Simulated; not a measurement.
Task: Fr12+, configuration [Kr] 4d10 4f14 5s2 5p5.75 5d7 6s0.25 (fractional occupations, a model configuration). Calculated with a radial shooting solver on a logarithmic mesh with Libxc functionals: scalar-relativistic Kohn-Sham, BLYP, spin-polarised, spherical densities, finite nucleus; open shells are filled with parallel spins first (spin-orbit coupling, left out, can overturn this in heavy ions); Fermi nuclear charge, rms radius 5.6951 fm. Some entries of the table are withheld. Estimate them.

| orbital | occ. | eigenvalue (eV) | <r> (bohr) |
|---|---|---|---|
| 1s up | 1 | -101522.2 | 0.01480 |
| 1s down | 1 | -101522.1 | 0.01480 |
| 2s up | 1 | -18740.75 | 0.06222 |
| 2s down | 1 | -18740.15 | 0.06222 |
| 2p up | 3 | -15881.75 | 0.05718 |
| 2p down | 3 | -15881.23 | 0.05718 |
| 3s up | 1 | -4773.635 | 0.1605 |
| 3s down | 1 | -4773.352 | 0.1605 |
| 3p up | 3 | -3967.414 | 0.1635 |
| 3p down | 3 | -3967.102 | 0.1635 |
| 3d up | 5 | -3205.585 | 0.1484 |
| 3d down | 5 | -3205.116 | 0.1484 |
| 4s up | 1 | -1304.790 | 0.3500 |
| 4s down | 1 | -1304.176 | 0.3500 |
| 4p up | 3 | -1040.470 | 0.3746 |
| 4p down | 3 | -1039.885 | 0.3746 |
| 4d up | 5 | -753.6530 | 0.3906 |
| 4d down | 5 | -752.9714 | 0.3904 |
| 4f up | 7 | -442.2760 | 0.3949 |
| 4f down | 7 | -441.4962 | 0.3943 |
| 5s up | 1 | -413.7228 | (1) |
| 5s down | 1 | -410.6029 | (2) |
| 5p up | 3 | -332.8711 | 0.8213 |
| 5p down | 2.75 | -329.3328 | 0.8200 |
| 5d up | 5 | -241.0612 | 0.9486 |
| 5d down | 2 | -237.3726 | 0.9498 |
| 6s up | 0.25 | -185.4567 | 1.429 |
| 6s down | 0 | -183.3187 | 1.441 |

Result: 
(1) 5s up <r> (bohr): 0.7377
(2) 5s down <r> (bohr): 0.7359

Run time: the calculation behind this took 0.3 s on one thread (processor not recorded).
